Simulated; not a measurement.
Results of a calculation; reference values are marked as such.
Q: Spin polarisation of the 6p4 shell in Po. Start: [Hg] 6p(up 2, down 2); electrons of 6p are moved from spin down to spin up, other shells keep equal spins. Code: a radial shooting solver on a logarithmic mesh with Libxc functionals. Model: non-relativistic Kohn-Sham, PBE, spin-polarised, spherical densities, point nucleus. Estimate the energy gained and the exchange splitting at a moment of 2 Bohr magnetons.

A: At moment 2 the spin-polarisation energy is -0.575 eV and the 6p exchange splitting 1.155 eV, that is 0.577 eV per Bohr magneton; E = -I m^2/4 would give I = 0.575 eV.

Cost: two timed runs behind this needed 0.24 s of wall time each, on one thread (processor not recorded).
